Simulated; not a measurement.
Th XIII, configuration [Xe] 4f14 5d10 (the NIST ground configuration). All-electron calculation, scalar-relativistic Kohn-Sham, PBE, spin-polarised, spherical densities, point nucleus. Program: a radial shooting solver on a logarithmic mesh with Libxc functionals.

Normalised radial functions P(r) = r R(r), r in bohr:

r	5s	5p	6s
0.001298	0.1621	0.0073	0.0852
0.001983	0.2060	0.0144	0.1083
0.003055	0.2503	0.0286	0.1316
0.004668	0.2793	0.0550	0.1468
0.007132	0.2671	0.1025	0.1403
0.0109	0.1758	0.1806	0.0922
0.01665	-0.0235	0.2882	-0.0126
0.02545	-0.2890	0.3842	-0.1522
0.03889	-0.4233	0.3503	-0.2221
0.0599	-0.1252	0.0280	-0.0636
0.09153	0.4757	-0.4505	0.2517
0.1399	0.4260	-0.4166	0.2142
0.2137	-0.5931	0.4450	-0.3236
0.3266	-0.5790	0.6741	-0.2416
0.499	0.9970	-0.6359	0.5694
0.7625	1.3500	-1.3639	0.1499
1.175	0.4281	-0.6267	-0.9961
1.795	0.0335	-0.0800	-0.7188
2.743	0.0004	-0.0018	-0.1039
4.191	0.0000	0.0000	-0.0020

5s: eigenvalue -449.77 eV, 4 radial nodes at r = 0.0160, 0.0656, 0.170, 0.387 bohr, <r> = 0.693 bohr, 90 % of the charge inside 0.977 bohr. 5p: eigenvalue -355.88 eV, 3 radial nodes at r = 0.0614, 0.176, 0.419 bohr, <r> = 0.776 bohr, 90 % of the charge inside 1.10 bohr. 6s (empty): eigenvalue -193.50 eV, 5 radial nodes at r = 0.0160, 0.0654, 0.168, 0.370, 0.802 bohr, <r> = 1.36 bohr, 90 % of the charge inside 1.89 bohr.

The calculation behind this took 0.42 s on one thread (processor not recorded).
